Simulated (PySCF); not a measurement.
**Ionisation energy along the 14-electron series**

Calculated with PySCF 2.14 and a two-component X2C-1e Hamiltonian (Gaussian nucleus, no Breit or QED terms), each ion in its own even-tempered basis scaled to its charge; GMP2 freezes 1s2 and drops the highest virtual spinors. Values in eV. NIST values: (m) measured, (s) semi-empirical, (t) theoretical.

```
    ion  configuration  GHF (spin-free)  GMP2 (spin-free)  GHF (screened spin-orbit)  GMP2 (screened spin-orbit)             NIST
Am(81+)   [Ne] 3s2 3p2          11524.8           11525.8                    12417.2                     12419.0  12400 ± 160 (t)
Cm(82+)   [Ne] 3s2 3p2          11815.7           11816.7                    12760.3                     12762.1  12740 ± 170 (t)
Bk(83+)   [Ne] 3s2 3p2          12110.8           12111.9                    13110.5                     13112.3  13090 ± 190 (t)
```

Between Z = 95 and Z = 97 the GMP2 (screened spin-orbit) value grows as Z to the power 2.61.
